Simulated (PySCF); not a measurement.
Compound: SnH2Me(OAc), C3H8O2Sn.
SMILES: `[CH3][SnH2][O]C(=O)C`

Method: TDDFT wB97X-D/def2-SVPD, vertical, gas phase, core orbitals frozen in the response, def2 core potentials past Kr (PySCF 2.14.0, density-fitted response routines). One conformer (not necessarily the lowest) at the PBE0-D3(BJ)/def2-SVP geometry, without solvent, vibrations or thermal averaging. Spin–orbit coupling is left out.

```csv
state,E (eV),ν̃ (cm⁻¹),f,"main configurations (H = HOMO, L = LUMO)"
S1,6.10,49220,0.0004,"H→L+3 (83%), H-1→L+3 (11%)"
S2,6.80,54830,0.026,"H→L (72%), H→L+1 (9%)"
S3,7.35,59310,0.0027,"H-2→L (71%), H-2→L+1 (10%)"
S4,7.37,59410,0.0011,"H-1→L (62%), H-1→L+1 (10%)"
S5,7.52,60690,0.027,"H→L+1 (79%), H-1→L (9%)"
S6,7.88,63560,0.0003,"H-3→L (52%), H-4→L+3 (31%)"
S7,7.94,64020,0.0012,"H-4→L+3 (62%), H-3→L (29%)"
S8,7.99,64450,0.136,"H→L+2 (38%), H-1→L+1 (36%), H-1→L+2 (11%)"
S9,8.12,65480,0.076,"H-2→L+3 (39%), H-1→L+1 (20%), H→L+2 (12%)"
S10,8.28,66750,0.094,H-2→L+1 (78%)
```

Triplets, Tamm–Dancoff:

```csv
state,E (eV),λ (nm),"main configurations (H = HOMO, L = LUMO)"
T1,5.68,218.3,"H→L+3 (82%), H-1→L+3 (11%)"
T2,6.22,199.4,"H-2→L+3 (72%), H-3→L+3 (14%)"
T3,6.52,190.1,H→L (73%)
T4,6.93,178.9,"H-1→L+2 (32%), H→L+1 (24%), H→L+2 (23%)"
```

The lowest singlet comes at 203 nm (589 kJ/mol) in the ultraviolet; it is dark (f under 0.0005); its leading configuration is HOMO→LUMO+3 (83%). The most intense listed level is S8 at 7.99 eV (155 nm, f = 0.136), 1.89 eV above S1. Löwdin shares by element: HOMO oxygen 66%, carbon 7% or more, tin 7% (atoms not listed hold the other 20%); LUMO tin 49%, hydrogen 21% or more, oxygen 11% or more (atoms not listed hold the other 19%). Weighted by f, the mean energy of these states is 7.96 eV. Orbital energies (eV): HOMO-3 -11.15, HOMO-2 -10.66, HOMO-1 -10.55, HOMO -9.76, LUMO 1.34, LUMO+1 1.65, LUMO+2 2.00. The vertical ionisation energy (ΔSCF) is 9.99 eV, 1.71 eV above S10. Only the lowest 10 singlets were computed, as vertical energies without vibronic structure.

Time and hardware: the TDDFT wB97X-D/def2-SVPD run behind this (14 atoms in its input) took 7.5 min of wall time on one thread of AMD EPYC, with a peak memory of 1.1 GiB. The host was shared with other jobs, which can slow a run.
